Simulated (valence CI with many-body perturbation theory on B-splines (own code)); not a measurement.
# E1 line list for Es⁶⁷⁺

Calculated by relativistic CI+MBPT: four valence electrons over a frozen Dirac-Fock core [Ar] 3d10, radial functions for each j: 11 s, 11 p, 9 d, 7 f, 5 g, 2 h, 1 i, with the one-electron correlation potential Σ1 (screened to all orders), the two-electron term Σ2, the three-electron term Σ3, Breit, model QED; selected single and double excitations, second order for the rest (own B-spline code, finite nucleus).

The last digits are not significant, and no measured levels were compared; by estimate large intervals hold to a few tenths of a per cent, small ones and those within an open d or f shell to about a per cent.

Lines 201 to 246 of 246 in falling wavelength, among levels below 12146 × 10³ cm⁻¹, chosen from the strongest by gf and those to the six lowest levels. Wavelengths and rates use the calculated energies. Electric multipoles are in the length gauge, E1 and E2 with the static RPA response of the core. Weak lines are less certain than strong ones. Lines between different terms over intervals too small for the method are left out, as are lines whose strength nearly cancels. The highest levels of a list are the least certain.

Levels are named by their leading jj configuration (3d3/2^4 stands for four electrons in 3d with j = 3/2), which in mixed levels can hold well under half, so a name can repeat and another be missing. Letters in brackets count levels of one name in rising energy.

```tsv
λ vac (Å)	Upper	Lower	A (s⁻¹)	S (a.u.) with core polarisation	S without
16.74	(4s 4p1/2 4p3/2 4d5/2) J=1 [a]	(4s^2 4p1/2 4d3/2) J=2	4.70e+10	3.27e-04	3.42e-04
16.71	(4s 4p1/2 4p3/2 4d5/2) J=2 [b]	(4s^2 4p1/2 4d3/2) J=2	4.51e+12	5.19e-02	5.45e-02
16.61	(4s 4p1/2 4p3/2 4d5/2) J=2 [c]	(4s^2 4p1/2 4d3/2) J=2	6.44e+12	7.27e-02	7.63e-02
16.54	(4s 4p1/2 4p3/2 4d5/2) J=3 [c]	(4s^2 4p1/2 4d3/2) J=2	1.17e+09	1.83e-05	1.92e-05
16.51	(4s 4p1/2 4p3/2 4d3/2) J=1 [d]	(4s 4p1/2^2 4p3/2) J=2	7.28e+10	4.86e-04	5.10e-04
16.45	(4s 4p1/2 4p3/2 4d3/2) J=2 [d]	(4s 4p1/2^2 4p3/2) J=2	5.16e+11	5.67e-03	5.94e-03
16.44	(4s 4p1/2 4p3/2 4d5/2) J=1 [b]	(4s^2 4p1/2 4d3/2) J=2	2.71e+09	1.79e-05	1.85e-05
16.25	(4s 4p1/2 4p3/2 4d5/2) J=1 [c]	(4s^2 4p1/2 4d3/2) J=2	7.05e+09	4.48e-05	4.66e-05
16.20	(4s 4p1/2 4p3/2 4d5/2) J=2 [d]	(4s^2 4p1/2 4d3/2) J=2	1.00e+10	1.05e-04	1.10e-04
16.17	(4s 4p1/2 4p3/2 4d5/2) J=3 [d]	(4s^2 4p1/2 4d3/2) J=2	3.49e+09	5.10e-05	5.35e-05
16.11	(4s 4p1/2 4p3/2 4d5/2) J=2 [e]	(4s^2 4p1/2 4d3/2) J=2	8.10e+07	8.36e-07	8.73e-07
15.94	(4s 4p1/2 4p3/2 4d5/2) J=2 [a]	(4s 4p1/2^2 4p3/2) J=1	7.77e+09	7.76e-05	8.12e-05
15.93	(4s 4p1/2^2 4f5/2) J=2	(4s^2 4p1/2 4p3/2) J=2	1.97e+10	1.97e-04	2.06e-04
15.89	(4s 4p1/2^2 4f5/2) J=3	(4s^2 4p1/2 4p3/2) J=2	1.83e+09	2.53e-05	2.65e-05
15.80	(4s 4p1/2^2 4f5/2) J=2	(4s^2 4p1/2 4p3/2) J=1	5.22e+09	5.09e-05	5.33e-05
15.61	(4s 4p1/2 4p3/2 4d5/2) J=1 [a]	(4s 4p1/2^2 4p3/2) J=1	3.40e+11	1.91e-03	2.01e-03
15.58	(4s 4p1/2 4p3/2 4d5/2) J=2 [b]	(4s 4p1/2^2 4p3/2) J=1	4.35e+10	4.06e-04	4.25e-04
15.51	(4s 4p1/2 4p3/2 4d5/2) J=2 [a]	(4s 4p1/2^2 4p3/2) J=2	7.21e+10	6.64e-04	6.95e-04
15.50	(4s 4p1/2 4p3/2 4d5/2) J=2 [c]	(4s 4p1/2^2 4p3/2) J=1	1.19e+11	1.09e-03	1.14e-03
15.35	(4s 4p1/2 4p3/2 4d5/2) J=1 [b]	(4s 4p1/2^2 4p3/2) J=1	5.77e+10	3.09e-04	3.24e-04
15.35	(4s 4p1/2 4p3/2 4d5/2) J=3 [a]	(4s 4p1/2^2 4p3/2) J=2	1.85e+11	2.31e-03	2.42e-03
15.33	(4s^2 4p3/2 4d5/2) J=2	(4s^2 4p1/2 4p3/2) J=2	1.58e+10	1.41e-04	1.47e-04
15.28	(4s^2 4d3/2^2) J=0	(4s 4p1/2^2 4p3/2) J=1	3.70e+10	6.52e-05	6.82e-05
15.23	(4s 4p1/2 4p3/2 4d5/2) J=3 [b]	(4s 4p1/2^2 4p3/2) J=2	9.18e+10	1.12e-03	1.18e-03
15.21	(4s^2 4p3/2 4d5/2) J=2	(4s^2 4p1/2 4p3/2) J=1	7.08e+09	6.15e-05	6.46e-05
15.21	(4s 4p1/2^2 4f7/2) J=3	(4s^2 4p1/2 4p3/2) J=2	6.97e+08	8.47e-06	8.84e-06
15.20	(4s 4p1/2 4p3/2 4d5/2) J=1 [a]	(4s 4p1/2^2 4p3/2) J=2	6.43e+09	3.35e-05	3.53e-05
15.18	(4s 4p1/2 4p3/2 4d5/2) J=1 [c]	(4s 4p1/2^2 4p3/2) J=1	5.57e+09	2.89e-05	3.05e-05
15.17	(4s 4p1/2 4p3/2 4d5/2) J=2 [b]	(4s 4p1/2^2 4p3/2) J=2	5.03e+10	4.33e-04	4.54e-04
15.17	(4s 4p1/2 4p3/2 4d5/2) J=0	(4s 4p1/2^2 4p3/2) J=1	7.47e+11	1.29e-03	1.35e-03
15.15	(4s 4p1/2 4p3/2 4d5/2) J=2 [d]	(4s 4p1/2^2 4p3/2) J=1	9.05e+08	7.76e-06	8.13e-06
15.09	(4s 4p1/2 4p3/2 4d5/2) J=2 [c]	(4s 4p1/2^2 4p3/2) J=2	6.78e+10	5.75e-04	6.03e-04
15.06	(4s 4p1/2 4p3/2 4d5/2) J=2 [e]	(4s 4p1/2^2 4p3/2) J=1	7.40e+10	6.24e-04	6.54e-04
15.04	(4s 4p1/2 4p3/2 4d5/2) J=3 [c]	(4s 4p1/2^2 4p3/2) J=2	1.26e+11	1.48e-03	1.55e-03
15.01	(4s^2 4p3/2 4d5/2) J=3	(4s^2 4p1/2 4p3/2) J=2	1.34e+10	1.57e-04	1.65e-04
14.96	(4s 4p1/2 4p3/2 4d5/2) J=1 [b]	(4s 4p1/2^2 4p3/2) J=2	7.83e+10	3.88e-04	4.06e-04
14.91	(4s^2 4p3/2 4d5/2) J=1	(4s^2 4p1/2 4p3/2) J=2	5.43e+10	2.67e-04	2.78e-04
14.80	(4s^2 4p3/2 4d5/2) J=1	(4s^2 4p1/2 4p3/2) J=1	1.41e+10	6.79e-05	7.12e-05
14.79	(4s 4p1/2 4p3/2 4d5/2) J=1 [c]	(4s 4p1/2^2 4p3/2) J=2	6.82e+09	3.27e-05	3.38e-05
14.76	(4s 4p1/2 4p3/2 4d5/2) J=2 [d]	(4s 4p1/2^2 4p3/2) J=2	9.19e+09	7.29e-05	7.62e-05
14.73	(4s 4p1/2 4p3/2 4d5/2) J=3 [d]	(4s 4p1/2^2 4p3/2) J=2	4.26e+10	4.70e-04	4.93e-04
14.68	(4s 4p1/2 4p3/2 4d5/2) J=2 [e]	(4s 4p1/2^2 4p3/2) J=2	1.51e+11	1.18e-03	1.24e-03
11.09	(4s 4p1/2 4p3/2^2) J=1 [a]	(4s^2 4p1/2^2) J=0	3.99e+09	8.06e-06	8.38e-06
11.05	(4s 4p1/2 4p3/2^2) J=1 [b]	(4s^2 4p1/2^2) J=0	4.77e+09	9.53e-06	9.88e-06
10.38	(4s^2 4p3/2 4d3/2) J=1	(4s^2 4p1/2^2) J=0	5.90e+07	9.78e-08	1.07e-07
9.549	(4s^2 4p3/2 4d5/2) J=1	(4s^2 4p1/2^2) J=0	4.12e+09	5.31e-06	5.61e-06
```

The calculation behind this took 3.4 min (wall time) on one thread of Arm Neoverse V1. The host was shared, so the time is rough.
